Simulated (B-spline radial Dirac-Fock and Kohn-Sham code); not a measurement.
## Form factor and incoherent scattering function of Sg³⁵⁺

System: seaborgium as Sg³⁵⁺ in the configuration 1s2 2s2 2p6 3s2 3p6 3d10 4s2 4p6 4d10 4f14 5s2 5p6 5d3 (predicted ground configuration).

Method: Dirac-Fock densities. Computed with a radial finite-basis atomic code. f₀ is the Fourier transform of the spherical electron density, S the Waller-Hartree incoherent function, and s = sin θ/λ.

```
s (Å⁻¹)      f₀       S
      0  71.000   0.000
   0.06  70.825   0.145
   0.07  70.762   0.198
   0.09  70.608   0.325
   0.11  70.416   0.483
   0.13  70.187   0.671
   0.16  69.776   1.005
    0.2  69.105   1.543
   0.25  68.081   2.346
   0.31  66.607   3.468
   0.38  64.595   4.938
   0.47  61.648   6.984
   0.57  58.062   9.338
   0.71  52.832  12.613
   0.87  47.028  16.214
   1.07  40.564  20.431
   1.32  33.989  25.095
   1.62  27.948  29.707
   1.99  22.420  34.410
   2.46  17.650  39.613
   3.02  14.372  45.023
   3.72  11.985  50.413
   4.58   9.594  54.961
```

f₀ starts at the number of electrons, 71, and has fallen to half at s ≈ 1.26 Å⁻¹. The sum of ⟨r²⟩ over the electrons is 6.598 bohr².
